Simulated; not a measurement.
A set of 12 reactions (redistribution), with CCSD(T)/CBS values in kJ/mol:

```json
{"reaction": "`O[SiH](O)S[SiH](O)F` + `NC=[Se]` → `O[SiH2]S[SiH](O)O` + `NC(F)=[Se]`", "ΔE": "214.5"}
{"reaction": "`O=C=[N][Ge]([F])([Cl])[Cl]` + `[CH3][GaH][SH]` → `[F][Ge]([SH])([Cl])[Cl]` + `[CH3][GaH][N]=C=O`", "ΔE": "0.6"}
{"reaction": "`CCB(S)S` + `F[SiH](Cl)I` → `SB(S)Cl` + `CC[SiH](F)I`", "ΔE": "16.7"}
{"reaction": "`[NH2][Sn][Cl]` + `CC(C)[O][AlH][Cl]` → `CC(C)[O][Sn][Cl]` + `[NH2][AlH][Cl]`", "ΔE": "14.1"}
{"reaction": "`[AlH2][NH][SiH2][GeH3]` + `BOC` → `CO[SiH2][GeH3]` + `B[NH][AlH2]`", "ΔE": "-8.5"}
{"reaction": "`O[SiH](O)S[SiH](O)F` + `Cl[SiH2][NH][GeH3]` → `O[SiH](O)[NH][GeH3]` + `O[SiH](F)S[SiH2]Cl`", "ΔE": "6.1"}
{"reaction": "`CC(Cl)BS` + `[CH3][GeH]([CH3])[Cl]` → `CBC(C)Cl` + `[CH3][GeH]([SH])[Cl]`", "ΔE": "26.0"}
{"reaction": "`C#[C][Al]([CH3])[NH]C` + `C#CB(Cl)Cl` → `C#[C][Al]([CH3])[C]#C` + `CNB(Cl)Cl`", "ΔE": "-61.9"}
{"reaction": "`[CH3][Mo]([OH])(=[S])=[S]` + `NC[SiH2]N` → `[NH2][Mo]([OH])(=[S])=[S]` + `CC[SiH2]N`", "ΔE": "-108.6"}
{"reaction": "`[SiH3][CH2][SnH2][Cl]` + `[CH3][AlH][S][SiH3]` → `[CH3][SnH2][Cl]` + `[SiH3][CH2][AlH][S][SiH3]`", "ΔE": "-6.8"}
{"reaction": "`C=C[Se][Si](F)(F)F` + `BCO` → `C=C[Se]CO` + `B[Si](F)(F)F`", "ΔE": "108.0"}
{"reaction": "`[NH2][W](=[O])(=[O])[Cl]` + `CC[SiH2][SnH3]` → `[CH3][W]([NH2])(=[O])=[O]` + `ClC[SiH2][SnH3]`", "ΔE": "152.8"}
```

Calculated with an electronic-structure code (gas phase, PBE0-D4/def2-TZVP geometries, no zero-point term in ΔE). CBS: MP2 limit from def2 TZ/QZ plus the TZ coupled-cluster correction, frozen cores. Functionals use def2-TZVPP. B3LYP here is the variant with VWN-RPA as its local correlation; programs differ in this. Elements past krypton have def2 core potentials. For Ga, Ge, I, Mo, Se, Sn, W outer-core shells are correlated without core-valence functions, which leaves a few kJ/mol of doubt a bond. Scalar relativity is left out up to krypton. Each species was taken in one conformer, which may not be the lowest. Close contacts that the SMILES don't draw, and that count in the energies: Cl···B 2.30 Å in `CBC(C)Cl`; O···B 1.68 Å in `BCO`.

(1) Give the mean, mean absolute and largest difference (level minus CCSD(T)/CBS, kJ/mol) for: PBE-D4, r2SCAN-D4, ωB97X-V, ωB97M-V, PBE, PBE0, B3LYP, HF/def2-TZVPP, CCSD/def2-TZVPP, HF/def2-QZVPP, MP2/def2-QZVPP, HF/CBS(def2), MP2/CBS(def2), CCSD/CBS(def2). (An estimate is asked.)

The largest T1 diagnostic in the set is 0.025, for `[CH3][Mo]([OH])(=[S])=[S]` (customary mark 0.02).

CCSD(T)/CBS is a level of theory with its own doubt, and the functionals carry their triple-zeta basis error, so these figures describe this set and don't rank the functionals.

Answers

(1) The program gave:
| level | mean | mean absolute | largest |
| --- | --- | --- | --- |
| PBE-D4 | -2.1 | 5.4 | -23.3 |
| r2SCAN-D4 | -0.4 | 4.7 | -14.0 |
| ωB97X-V | -1.9 | 2.5 | -16.7 |
| ωB97M-V | -0.7 | 3.3 | -12.7 |
| PBE | -2.2 | 5.3 | -24.0 |
| PBE0 | -1.5 | 3.8 | -18.1 |
| B3LYP | -2.0 | 4.8 | -12.5 |
| HF/def2-TZVPP | -2.2 | 7.0 | -28.8 |
| CCSD/def2-TZVPP | 0.2 | 2.5 | 6.7 |
| HF/def2-QZVPP | -2.1 | 6.8 | -29.5 |
| MP2/def2-QZVPP | 1.6 | 3.4 | 15.5 |
| HF/CBS(def2) | -2.1 | 6.8 | -29.6 |
| MP2/CBS(def2) | 1.4 | 3.7 | 15.0 |
| CCSD/CBS(def2) | -0.2 | 1.9 | -4.3 |

Wall-clock times of runs on species here (5 to 14 atoms): PBE-D4/def2-TZVPP single point (47 runs), 0.9 to 9.1 s each on 2 to 4 threads, plus one NVIDIA H100 GPU for 7 of the runs; r2SCAN-D4/def2-TZVPP single point (47 runs), 1.8 to 14 s each on 2 to 4 threads, plus one NVIDIA H100 GPU for 7 of the runs; B97M-V/def2-TZVPP single point (33 runs), 2.9 to 25 s each on 2 to 4 threads; wB97M-V/def2-TZVPP single point (47 runs), 3 to 35 s each on 2 to 4 threads, plus one NVIDIA H100 GPU for 7 of the runs; PBE0-D4/def2-TZVP relaxation (47 runs), 6 s to 2.5 min each on 2 to 4 threads, plus one NVIDIA H100 GPU for 11 of the runs; PBE0-D4/def2-TZVP vibrational analysis (32 runs), 23 s to 8.1 min each on 2 to 4 threads, plus one NVIDIA H100 GPU for 2 of the runs. They ran on various AMD EPYC, Arm Neoverse and Intel Xeon processors (where recorded). Some hosts and some GPUs were shared, so the times are rough. The program was a development build.
